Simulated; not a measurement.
A nudged elastic band was laid between two geometries of CH$_{6}$AlBSe (10 atoms, charge 0, multiplicity 1).

All numbers below come from RKS BLYP-D4/def2-SVP.

```json
{
 "movable images": "5",
 "climbing image": "yes",
 "spring": "5.0 eV/Å²",
 "optimiser": "quadratic models (default)",
 "start path": "IDPP",
 "force threshold": "0.05 eV/Å",
 "iteration limit": "60",
 "end points": "relaxed"
}
```

First end point:

```xyz
10
Properties=species:S:1:pos:R:3
C -1.371 0.301 -1.093
Se -1.167 -1.475 -0.191
B 0.432 -1.269 0.839
Al 1.618 0.478 0.917
H -2.275 0.255 -1.728
H -1.496 1.092 -0.331
H -0.486 0.499 -1.726
H 0.670 -2.298 1.446
H 1.360 1.625 2.009
H 2.798 0.741 -0.138
```

Last end point:

```xyz
10
Properties=species:S:1:pos:R:3
C -1.352 0.289 -1.121
Se -1.157 -1.481 -0.204
B 0.423 -1.263 0.854
Al 1.598 0.492 0.944
H -2.255 0.241 -1.757
H -1.476 1.086 -0.366
H -0.465 0.478 -1.754
H 0.653 -2.287 1.470
H 2.809 0.745 -0.078
H 1.304 1.649 2.016
```

Question: Which bonds break or form, and what moves?

Answer: No bond is made or broken. The dihedral Se2–B3–Al4–H9 goes from 90 to -89°. The two ends are copies of one structure, up to a mirror image or an exchange of like atoms.

Question: What energy profile does the band end with?

Answer: The forces met the threshold. The highest image is number 3 of 0 to 6, 1.5 kcal/mol above the ends, which have the same energy within 2 meV. A vibrational analysis at the climbing image gives one clearly imaginary mode, 123i cm⁻¹: a first-order saddle point.

```
image  path coordinate (Å)  energy (kcal/mol)  dihedral Se2–B3–Al4–H9 (°)
    0                 0.00                0.0                          90
    1                 0.97                0.2                         118
    2                 1.94                0.9                         149
    3                 2.91                1.5                        -180
    4                 3.89                0.9                        -148
    5                 4.87                0.2                        -117
    6                 5.85                0.0                         -89
```

Question: What is the geometry of the highest image?

Answer: 
```xyz
10
Properties=species:S:1:pos:R:3
C -0.904 -0.194 -1.596
Se -1.267 -1.372 -0.020
B -0.080 -0.775 1.353
Al 1.336 0.817 1.227
H -1.576 -0.525 -2.408
H -1.116 0.856 -1.334
H 0.149 -0.303 -1.908
H -0.255 -1.457 2.345
H 2.284 1.217 2.454
H 1.512 1.685 -0.110
```

Question: What are the harmonic wavenumbers there?

Answer: 123i, 41, 131, 147, 211, 398, 536, 543, 559, 670, 730, 792, 865, 876, 955, 1248, 1400, 1406, 1843, 1852, 2514, 2988, 3094, 3106 cm⁻¹.

The band took 7 iterations and of the order of 2.8 core-minutes.

Time of the run: 88 s on 2 threads of Intel(R) Xeon(R) Platinum 8259CL CPU @ 2.50GHz (Skylake/Cascade Lake), on a shared host, peak memory 0.17 GiB.
